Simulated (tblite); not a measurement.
Run record: tight-binding relaxation, `O=CN[C@@H]1C=C[C@@H]1C(F)F`.

Computed with GFN2-xTB geometry optimisation, gas phase (tblite 0.8.0). Start geometry: from a force field or distance geometry. The input is one job of a driver script: a line of settings, then coordinates in Å.

Command:
```bash
OMP_NUM_THREADS=1 python probes_run.py task.json out
```

Input:
```
{"job": {"kind": "relax", "xc": "GFN2-xTB", "basis": "xTB"}, "charge": 0, "multiplicity": 1}
O      1.740700     1.283500    -1.818900
C      2.021900     0.212000    -1.333300
N      1.488300    -0.299200    -0.170100
C      0.493000     0.469900     0.601400
C     -0.015000    -0.383100     1.768600
C     -1.276800    -0.444700     1.284600
C     -0.976500     0.483300     0.107200
C     -1.301300    -0.024000    -1.273400
F     -0.864400    -1.308800    -1.445400
F     -2.665200    -0.070100    -1.413400
H      2.754500    -0.484600    -1.778200
H      1.747000    -1.234300     0.107400
H      0.874700     1.451500     0.900600
H      0.482000    -0.806300     2.629600
H     -2.188500    -0.919000     1.624500
H     -1.424800     1.482100     0.233300
H     -0.896400     0.604000    -2.068000
```

Output:
```
step      E/eV     max force
  0    -892.91518    1.807
  1    -892.99684    1.265
  2    -893.02968    0.544
  3    -893.04174    0.358
  4    -893.04673    0.182
  5    -893.05133    0.144
  6    -893.05362    0.158
  7    -893.05565    0.153
  8    -893.05717    0.096
  9    -893.05860    0.095
... (89 lines left out)
 99    -893.12232    0.017
100    -893.12235    0.015
101    -893.12239    0.017
102    -893.12242    0.016
103    -893.12245    0.018
104    -893.12248    0.021
105    -893.12251    0.017
106    -893.12254    0.012
107    -893.12256    0.012
108    -893.12257    0.006
```

«max force» is the largest atomic force in eV/Å.

Question: From which step on does the largest force stay under 0.1 eV/Å, and how much energy is left to gain from there?

Answer: From step 79 (0.070 eV/Å), 4.7 meV above the end.

Main results: energy lowered by 4.8 kcal/mol over 108 steps; largest atomic force 0.006 eV/Å at the end.

Question: Give the final coordinates.

Answer: 0.420 Å rms from the input after alignment:
```
atom  x, y, z in Å
O1     2.4877    1.6010   -1.0714
C2     2.2975    0.4136   -1.1280
N3     1.3571   -0.2547   -0.4282
C4     0.4666    0.4126    0.4776
C5     0.0183   -0.3664    1.6892
C6    -1.2734   -0.3064    1.3803
C7    -1.0576    0.4586    0.0968
C8    -1.4279   -0.2546   -1.1917
F9    -1.0735   -1.5659   -1.1606
F10   -2.7675   -0.2354   -1.3838
H11    2.8911   -0.2628   -1.7684
H12    1.2323   -1.2469   -0.5555
H13    0.8911    1.4008    0.6743
H14    0.5804   -0.7879    2.5002
H15   -2.1800   -0.6469    1.8419
H16   -1.4965    1.4577    0.0620
H17   -0.9526    0.1956   -2.0783
```

Question: How long does this job take on one thread of an Intel Xeon at 2.50 GHz, shared host?

Answer: About 2.2 s.
Labels such as C1 count atoms from 1, the log's own numbers from 0.
